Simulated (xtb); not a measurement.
C4H10O, singlet, at a GFN2-xTB geometry, atoms displaced at random by about 0.05 Å a coordinate. Base run: xtb with GFN1-xTB.

The xtb input:
```
$ xtb mol.xyz --gfn 1 --opt --json

# file mol.xyz
15

C     -2.48806896    -0.08644248     0.09184801
C     -1.15218360    -0.03632590    -0.61263300
C     -0.06663499    -0.01203295     0.29465821
C      1.37312035     0.04624395    -0.45317808
O      2.38289509     0.14604827     0.46510525
H     -2.60214620    -1.02836078     0.71526971
H     -3.35337433    -0.14054578    -0.54982255
H     -2.66189398     0.74471980     0.73584170
H     -1.21186770     0.83845220    -1.31544675
H     -1.07460666    -0.91415797    -1.20982967
H     -0.04183087     0.91775729     0.97008082
H     -0.07411028    -0.80989425     0.97480346
H      1.35302713     0.91667219    -0.99782391
H      1.40748062    -0.87624690    -1.17373247
H      3.23201002     0.12263389     0.04035618
```

Each row names what was changed in the base input (with any setting that the change needs).

```tsv
change	ΔE vs base (kJ/mol)	optimiser steps
base	0.00	7
opt level = crude	0.11	4
opt level = loose	0.03	5
engine = lbfgs	0.00	-
alpb = chcl3	?	7
opt level = lax	0.01	6
opt level = sloppy	0.03	5
opt level = vtight	-0.01	12
opt level = extreme	-0.02	16
opt level = tight	-0.01	10
```

What belongs in the gaps?


- alpb = chcl3, ΔE vs base (kJ/mol): -26.4
